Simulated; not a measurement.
`[CH3][Al]([CH3])[OH]` + H₂Se → `[CH3][Al]([OH])[SeH]` + CH₄  (ligand exchange at the Al–C bond)

Program: an electronic-structure code. Geometries: PBE0-D4/def2-TZVP. ΔE: electronic, gas phase. CBS: MP2 limit from def2 TZ/QZ plus the TZ coupled-cluster correction, frozen cores. This one scheme is used for every species. DFT in def2-TZVPP. For Se outer-core shells are correlated without core-valence functions, which leaves a few kJ/mol of doubt a bond. Scalar relativity is left out up to krypton. Each species was taken in one conformer, which may not be the lowest.

Task: Is it downhill or uphill in electronic energy at CCSD(T)/CBS, and by how much? (Best estimate.)

Result: The calculation gave: Downhill: ΔE = -132.7 kJ/mol.

Task: What do these levels give: PBE-D4, BLYP-D4, B97M-V, PBE0-D4, r2SCAN0-D4, BHLYP-D4, PBE, PBE0, CCSD/def2-SVP, MP2/def2-QZVPP, HF/CBS(def2), CCSD/CBS(def2)? (Best estimate.)

Result: Computed: PBE-D4 -128.4, BLYP-D4 -126.5, B97M-V -127.3, PBE0-D4 -132.1, r2SCAN0-D4 -135.0, BHLYP-D4 -135.3, PBE -127.1, PBE0 -130.8, CCSD/def2-SVP -129.5, MP2/def2-QZVPP -136.7, HF/CBS(def2) -136.8, CCSD/CBS(def2) -132.5 kJ/mol.

Largest T1 diagnostic among the species: 0.011.

From BLYP to BHLYP (50 % exact exchange), in def2-TZVPP and without D4, ΔE moves by −7.6 kJ/mol. At CCSD(T), def2-SVP lies +3.1 kJ/mol from the extrapolated value and def2-TZVPP +2.5 kJ/mol.

Wall-clock times of runs on species here (3 to 11 atoms): BLYP-D4/def2-TZVPP single point (4 runs), 0.25 to 4.6 s each; CCSD(T)/def2-TZVPP single point (4 runs), 0.55 s to 3.5 min each. They ran on 2 to 4 threads of AMD EPYC 7R13 or Arm Neoverse V1 (where recorded). Some hosts were shared with other jobs. The program was a development build.
